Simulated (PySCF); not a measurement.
One of the candidates below gave these computed data.

All candidates are C5H8O2.

| technique | computed result |
| --- | --- |
| 1H NMR | chemical shifts (computed TMS as zero) by class: 7.97 (1 H), 5.07 (1 H), 4.82 (1 H), 2.44 (2 H), 1.16 (3 H) ppm [GIAO PBE0/pcSseg-1] |
| NMR, other nuclei | isotropic shieldings of nuclei other than C and H, by class: -95 (1 O), 76 (1 O) ppm [GIAO PBE0/pcSseg-1] |
| UV, first state | lowest singlet excitation: 5.73 eV (216 nm, f = 0.001) [TDDFT B3LYP/def2-SVPD] |
| Rotational structure | rotational constants A, B, C: 8.899, 1.345, 1.185 GHz [GFN2-xTB] |
| 13C NMR | chemical shifts (computed TMS as zero) by class: 176.8 (1 C), 149.3 (1 C), 100.8 (1 C), 30.8 (1 C), 10.4 (1 C) ppm [GIAO PBE0/pcSseg-1] |
| UV, strongest line | among the 8 lowest singlet transitions: S2 at 6.10 eV (203 nm, f = 0.315) [TDDFT B3LYP/def2-SVPD] |
| Dipole | 1.78 D [B3LYP/def2-SVPD] |
| Triplet | lowest triplet excitation (Tamm–Dancoff): 4.27 eV [TDA B3LYP/def2-SVPD] |
| Polarisability | 71.1 au [B3LYP/def2-SVPD] |

Electronic properties: PySCF, gas phase, density fitting. Levels stand in brackets. Geometry: GFN2-xTB, one conformer, isolated molecule. NMR classes are plain means over equivalent atoms (diastereotopic ones count apart unless rotation or inversion swaps them), as if these changed places fast.

Question: Which candidate is it?
A. `COC(=O)C1CC1`
B. `CC[C@H]1OCC1=O`
C. `C=CCOC(C)=O`
D. `C=COC(=O)CC`
E. `C1OCC12COC2`

Answer: D. It is `C=COC(=O)CC`. Numbering: `[CH2:1]=[CH:2][O:3][C:4](=[O:5])[CH2:6][CH3:7]`. Its formula, C5H8O2, gives 2 degrees of unsaturation: 0 rings and 2 π bonds in the structure found. 5 carbons fall into 5 classes; from least to most shielded: ester carbonyl carbon [C4] (176.8 ppm), vinylic carbon bearing oxygen [C2] (149.3 ppm), terminal =CH2 carbon [C1] (100.8 ppm), sp3 carbon next to a carbonyl [C6] (30.8 ppm), methyl carbon [C7] (10.4 ppm). Hydrogen classes from least to most shielded: 1 H on a vinylic carbon bearing oxygen, C2 (7.97 ppm), 1 H on a terminal =CH2 carbon, C1 (5.07 ppm), 1 H on a terminal =CH2 carbon, C1 (4.82 ppm), 2 H on an sp3 carbon next to a carbonyl, C6 (2.44 ppm), 3 H on a methyl carbon, C7 (1.16 ppm). The other shieldings belong to: -95 ppm, ester carbonyl oxygen [O5]; 76 ppm, ester single-bonded oxygen [O3]. S1 is mainly HOMO−1→LUMO (weight 0.92); the largest Löwdin shares of the orbital it empties are 0.66 on the ester carbonyl oxygen, 0.10 on the sp3 carbon next to a carbonyl, 0.09 on the ester carbonyl carbon and 0.08 on the ester single-bonded oxygen, of the orbital it fills 0.26 on the ester carbonyl carbon, 0.19 on the ester carbonyl oxygen, 0.17 on the terminal =CH2 carbon and 0.14 on the vinylic carbon bearing oxygen. The optimised geometry has point group Cs and is an asymmetric top.

The others, at the same levels:
- `CC[C@H]1OCC1=O` fails: its computed 13C shifts are 215.4 (1 C), 106.8 (1 C), 90.7 (1 C), 30.3 (1 C), 9.4 (1 C) ppm, 1H shifts are 5.45 (1 H), 5.41 (1 H), 5.29 (1 H), 1.97 (1 H), 1.82 (1 H), 1.06 (3 H) ppm and rotational constant A is 4.131 GHz (against 8.899 GHz).
- `C=CCOC(C)=O` fails: its computed 13C shifts are 175.5 (1 C), 141.9 (1 C), 127.9 (1 C), 69.7 (1 C), 23.0 (1 C) ppm, 1H shifts are 6.05 (1 H), 5.74 (1 H), 5.61 (1 H), 4.76 (2 H), 2.08 (3 H) ppm and rotational constant A is 5.879 GHz (against 8.899 GHz).
- `C1OCC12COC2` fails: it has 2 carbon classes against 5; its computed 13C shifts are 82.9 (4 C), 44.7 (1 C) ppm, 1H shifts are 4.82 (8 H) ppm and rotational constant A is 6.340 GHz (against 8.899 GHz).
- `COC(=O)C1CC1` fails: it has 4 carbon classes against 5; its computed 13C shifts are 182.9 (1 C), 54.1 (1 C), 15.5 (1 C), 11.1 (2 C) ppm, 1H shifts are 3.87 (3 H), 1.62 (1 H), 0.96 (2 H), 0.79 (2 H) ppm and rotational constant A is 7.280 GHz (against 8.899 GHz).

Each candidate is one conformer, not necessarily the lowest. Dipoles, sizes and rotational constants follow the conformer. The torsions of the flexible species, by atom-mapped SMILES:
- `[CH2:1]=[CH:2][O:3][C:4](=[O:5])[CH2:6][CH3:7]`: C1–C2–O3–C4 180°, C2–O3–C4–O5 0°, O3–C4–C6–C7 180°
- `[CH3:1][CH2:2][C@H:3]1[O:4][CH2:5][C:6]1=[O:7]`: C1–C2–C3–O4 -176°
- `[CH2:1]=[CH:2][CH2:3][O:4][C:5]([CH3:6])=[O:7]`: C1–C2–C3–O4 129°, C2–C3–O4–C5 -85°, C3–O4–C5–C6 180°
- `[CH3:1][O:2][C:3](=[O:4])[CH:5]1[CH2:6][CH2:7]1`: C1–O2–C3–O4 0°, O2–C3–C5–C6 -146°

Wall time of the runs with 15 atoms in the input: PBE0/pcSseg-1 NMR shielding (5 runs), 14 to 30 s each; TDDFT PBE0/def2-SVPD, 34 s; TDDFT B3LYP/def2-SVPD, 36 s. They ran on one thread (processor not recorded). This isn't a like-for-like benchmark.
